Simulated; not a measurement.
V(S2CMe)3 (C₆H₉S₆V). Total charge 0; triplet. Geometry PBE-D4/def2-SVP.

```tsv
atom	x (Å)	y (Å)	z (Å)
V1	0.003	0.019	-0.020
S2	1.794	-1.276	0.978
C3	2.405	-1.334	-0.616
C4	3.647	-2.108	-0.944
S5	1.521	-0.525	-1.832
H6	4.165	-1.672	-1.821
H7	4.333	-2.144	-0.075
H8	3.373	-3.155	-1.201
S9	-1.056	0.708	2.049
C10	-0.015	2.057	1.928
C11	0.024	3.107	2.999
S12	1.018	2.140	0.572
H13	0.319	4.088	2.580
H14	-0.955	3.189	3.510
H15	0.781	2.826	3.764
S16	-1.475	-1.840	-0.512
C17	-2.375	-0.669	-1.369
C18	-3.675	-1.020	-2.032
S19	-1.772	0.928	-1.399
H20	-3.855	-0.376	-2.915
H21	-3.695	-2.087	-2.327
H22	-4.511	-0.851	-1.317
```

The 6-31G sets use Cartesian d functions. B3LYP takes the VWN-RPA correlation.

(1) Estimate the α-spin orbital energies around the gap (eV) with PBE-D4/def2-SVP, PBE-D4/def2-TZVP, r2SCAN-D4/def2-TZVP, B3LYP-D4/6-31G, PBE0-D4/def2-SVP.

Answers

(1) 
| orbital | PBE-D4/def2-SVP | PBE-D4/def2-TZVP | r2SCAN-D4/def2-TZVP | B3LYP-D4/6-31G | PBE0-D4/def2-SVP |
| --- | --- | --- | --- | --- | --- |
| HOMO−5 | -6.28 | -6.33 | -6.61 | -7.52 | -7.55 |
| HOMO−4 | -5.95 | -6.03 | -6.27 | -7.05 | -7.13 |
| HOMO−3 | -5.90 | -6.00 | -6.24 | -7.05 | -7.13 |
| HOMO−2 | -5.90 | -6.00 | -6.24 | -7.02 | -7.10 |
| HOMO−1 | -4.59 | -4.64 | -5.13 | -6.43 | -6.55 |
| HOMO | -4.59 | -4.64 | -5.13 | -6.43 | -6.54 |
| LUMO | -4.09 | -4.17 | -4.09 | -3.21 | -2.85 |
| LUMO+1 | -2.74 | -2.93 | -2.90 | -2.34 | -2.07 |
| LUMO+2 | -2.73 | -2.89 | -2.90 | -2.34 | -2.07 |
| LUMO+3 | -2.73 | -2.89 | -2.90 | -2.27 | -2.02 |
| LUMO+4 | -1.94 | -2.06 | -1.97 | -1.37 | -1.06 |
| LUMO+5 | -1.94 | -2.06 | -1.97 | -1.37 | -1.06 |
| β HOMO | -5.89 | -5.99 | -6.24 | -6.89 | -6.93 |
| β LUMO | -3.12 | -3.27 | -2.99 | -2.51 | -2.21 |

Wall times with 22 atoms in the input: PBE-D4/def2-SVP single point, 17 s; B3LYP-D4/6-31G single point, 25 s; PBE0-D4/def2-SVP single point, 38 s; PBE-D4/def2-TZVP single point, 39 s; r2SCAN-D4/def2-TZVP single point, 93 s. They ran on 8 threads of Arm Neoverse N1. Launch command: `dft run in.yaml --threads 8 --pin off --events-out ev --progress --plain --max-ram 19148MiB`. Each time covers all that its run computed. The hosts were shared, so the times are rough. The program was a development build.
